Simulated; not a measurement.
Input:

Input:
```yaml
crystal:
  periodic: [false, false, false]
  atoms:
    - {symbol: Ga, position_ang: [-0.00000000, -0.00000000, -0.87130525]}
    - {symbol: Cl, position_ang: [0.00000000, 0.00000000, 1.58885075]}
basis:
  gaussian:
    orbitals: STO-3G
hamiltonian:
  xc: {name: PBE0}
total_charge: -1
magnetization: {spin_polarized: true, initial_magnetization: 1}
```

Predict the final energy.

-2357.03712 Eh (PBE0/STO-3G). The basis has 27 functions.

The determinant is spin-contaminated: <S^2> is 1.75 against 0.75 for a pure state.
